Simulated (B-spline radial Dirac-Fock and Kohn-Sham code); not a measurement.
Magnetic form factor of the 4d shell of Th⁵²⁺

System: Th⁵²⁺, [Kr] 4d2.

Input of the calculation (task.json; shells as n, l, electrons):

```json
{"items": [{
  "Z": 90,
  "q": 52,
  "cfg": [[1, 0, 2], [2, 0, 2], [2, 1, 6], [3, 0, 2], [3, 1, 6], [3, 2, 10], [4, 0, 2], [4, 1, 6], [4, 2, 2]],
  "A": 232,
  "rrms": 5.7848,
  "do": ["scatter"],
  "s": [0.0, 0.08, 0.09, 0.11, 0.14, 0.16, 0.2, 0.24, 0.29, 0.35, 0.43, 0.51, 0.62, 0.75, 0.91, 1.1, 1.33, 1.61, 1.95, 2.36, 2.85, 3.45, 4.17],
  "pz": [0, 0.1, 0.14, 0.2, 0.29, 0.42, 0.59, 0.85, 1.2, 1.7, 2.5, 3.5, 5.0, 7.2, 10.0, 15.0, 21.0, 30.0, 43.0, 61.0, 87.0],
  "hv_scatter": [2000, 8047.8, 10000, 17479.3, 20000, 30000, 500000, 1000000]
}]}
```

Command: `python xray_run.py task.json out`

Model: relativistic Hartree-Fock (Dirac-Fock) wave functions, averaged over the configuration. Program: a radial B-spline solver. ⟨j_K⟩ is the integral of the 4d radial density with the spherical Bessel function j_K(4πsr), s = sin θ/λ.

```tsv
s (Å⁻¹)	⟨j0⟩	⟨j2⟩	⟨j4⟩
0	1.0000	0.0000	0.0000
0.08	0.9947	0.0021	0.0000
0.09	0.9933	0.0027	0.0000
0.11	0.9900	0.0040	0.0000
0.14	0.9838	0.0065	0.0000
0.16	0.9788	0.0084	0.0000
0.2	0.9671	0.0131	0.0001
0.24	0.9530	0.0186	0.0001
0.29	0.9320	0.0269	0.0003
0.35	0.9023	0.0383	0.0005
0.43	0.8557	0.0560	0.0012
0.51	0.8024	0.0758	0.0023
0.62	0.7206	0.1050	0.0048
0.75	0.6158	0.1401	0.0096
0.91	0.4834	0.1798	0.0186
1.1	0.3349	0.2155	0.0338
1.33	0.1851	0.2356	0.0575
```

Radial moments of the shell: ⟨r²⟩ = 0.1132, ⟨r⁴⟩ = 0.01863, ⟨r⁶⟩ = 0.003996 in powers of bohr.
